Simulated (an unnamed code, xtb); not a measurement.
# Two isomers of CH7GeSi

Structure a is `[CH3][GeH][SiH3]`, a doublet and structure b is `C[SiH2][GeH2]`, a doublet. Both are isolated molecules in the gas phase, relaxed with B3LYP-D3(BJ)/def2-SVP; the shapes shown needn't be the lowest conformers.

a (Å):

```tsv
atom	x (Å)	y (Å)	z (Å)
C	-0.8740	-1.3712	-0.4463
Ge	-0.1540	0.4503	-0.1389
Si	2.1625	0.4588	0.4784
H	-0.3705	-1.8254	-1.3154
H	-0.7027	-2.0052	0.4355
H	-1.9539	-1.3248	-0.6499
H	-0.4191	1.3218	-1.4014
H	3.0399	-0.1406	-0.5766
H	2.3327	-0.3365	1.7305
H	2.6131	1.8587	0.7303
```

b (Å):

```xyz
10

C    -0.5219   -1.2973   -0.3923
Ge    1.9452    0.9512    0.9179
Si    0.8225   -0.0779   -0.9296
H    -1.0076   -1.7428   -1.2763
H    -0.0930   -2.1102    0.2137
H    -1.2930   -0.7898    0.2076
H     0.2277    1.0127   -1.7586
H     1.8554   -0.7780   -1.7501
H     2.7054   -0.0502    1.8289
H     1.0156    1.8046    1.8226
```

Q: Estimate which is lower in electronic energy at CCSD(T)/def2-SVP + ΔMP2/def2-TZVPP, and by roughly how much.

A: The CCSD(T)/def2-SVP + ΔMP2/def2-TZVPP calculation puts structure b lower, by 0.125 eV.

The same difference at several levels:

```tsv
level	geometry	E(b) − E(a) (eV)	departure from the last row (eV)	job, with rough time for the two
GFN2-xTB	GFN2-xTB	+0.115	+0.240	optimisation
HF/STO-3G	GFN2-xTB	−0.010	+0.115	single point, 0.97 s
r2SCAN-D4/def2-SVP	GFN2-xTB	−0.137	−0.012	single point, 7.5 s
B3LYP-D3(BJ)/def2-SVP	B3LYP-D3(BJ)/def2-SVP	−0.144	−0.019	optimisation, 68 s
HF/def2-SVP	B3LYP-D3(BJ)/def2-SVP	−0.163	−0.038	part of the CCSD(T) run
MP2/def2-SVP	B3LYP-D3(BJ)/def2-SVP	−0.150	−0.024	part of the CCSD(T) run
CCSD(T)/def2-SVP	B3LYP-D3(BJ)/def2-SVP	−0.149	−0.024	single point
CCSD(T)/def2-SVP + ΔMP2/def2-TZVPP	B3LYP-D3(BJ)/def2-SVP	−0.125		single point, 53 s
```

As drawn, b has 1 C–Si, 1 Ge–H in place of 1 C–Ge, 1 Si–H.

GFN2-xTB puts the two in the other order. HF/STO-3G finds them nearly level. The largest departure from CCSD(T)/def2-SVP + ΔMP2/def2-TZVPP is that of GFN2-xTB, 0.240 eV. The last row adds to CCSD(T) the change of the MP2 difference between the two basis sets, here +0.024 eV.

With harmonic frequencies from B3LYP-D3(BJ)/def2-SVP (ideal gas, rigid rotor, one conformer each, 298.15 K, 1 atm): the zero-point term adds −0.005 eV; ΔH is −0.134 and ΔG −0.122 eV.

Open shells are spin-unrestricted. The correlated steps freeze 15 core orbitals; the filled d shell of Ge is correlated, in a basis made for valence electrons. Mirror images aren't counted in ΔG. Programs: unnamed code, xtb 6.7.1; the last row on 2 threads of Arm Neoverse V1 on a shared host.
